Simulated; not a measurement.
Results of a calculation; reference values are marked as such.
Os, 76 electrons, occupied as [Xe] 4f14 5d6 6s2 (the NIST ground configuration).

Code: a radial shooting solver on a logarithmic mesh with Libxc functionals. Model: Dirac Kohn-Sham, revPBE, spin-unpolarised, spherical densities, finite nucleus; open shells are shared between the two j in proportion to 2j + 1; Fermi nuclear charge, rms radius 5.4126 fm.

Energy parts (Ry):
total: -34557.9460
kinetic: 39207.3184
electron-nucleus: -86572.8427
Hartree: 13489.9122
exchange-correlation: -682.3339

Orbitals (lengths in bohr, moments of r in powers of bohr; r(max) is where P^2 peaks):
orbital,occ.,eigenvalue (Ry),<r>,<r^2>,r(max)
1s1/2,2,-5419.578,0.01774,0.0004336,0.01103
2s1/2,2,-943.2400,0.07426,0.006585,0.06360
2p1/2,2,-903.2294,0.06131,0.004685,0.04710
2p3/2,4,-790.6989,0.06950,0.005880,0.05415
3s1/2,2,-219.4901,0.1934,0.04290,0.1790
3p1/2,2,-201.5543,0.1835,0.03926,0.1674
3p3/2,4,-177.0139,0.1986,0.04577,0.1818
3d3/2,4,-146.9196,0.1734,0.03533,0.1421
3d5/2,6,-141.6036,0.1781,0.03711,0.1461
4s1/2,2,-46.31691,0.4317,0.2106,0.4053
4p1/2,2,-38.78223,0.4357,0.2163,0.4044
4p3/2,4,-33.01980,0.4692,0.2505,0.4344
4d3/2,4,-20.64541,0.4824,0.2696,0.4295
4d5/2,6,-19.57790,0.4938,0.2822,0.4389
5s1/2,2,-6.70456,1.007,1.139,0.9149
5p1/2,2,-4.38287,1.100,1.370,0.9748
4f5/2,6,-3.92061,0.5525,0.3765,0.4033
4f7/2,8,-3.71445,0.5607,0.3881,0.4081
5p3/2,4,-3.48506,1.201,1.635,1.056
5d3/2,2.4,-0.50358,1.768,3.775,1.332
6s1/2,2,-0.44690,2.982,10.21,2.479
5d5/2,3.6,-0.42660,1.852,4.167,1.375
6p1/2,0,-0.12017,4.328,22.32,3.238
6p3/2,0,-0.08124,5.018,30.08,3.696

The highest occupied level is 5d5/2 at -5.804 eV. Summed over all electrons, <r^2> = 66.78 bohr^2, which gives a Langevin (diamagnetic) susceptibility term of -52.9 x 10^-6 cm^3/mol. The density falls to 0.001 e/bohr^3 at r = 4.60 bohr.

Time and hardware: the calculation behind this took 0.25 s on one thread (processor not recorded).
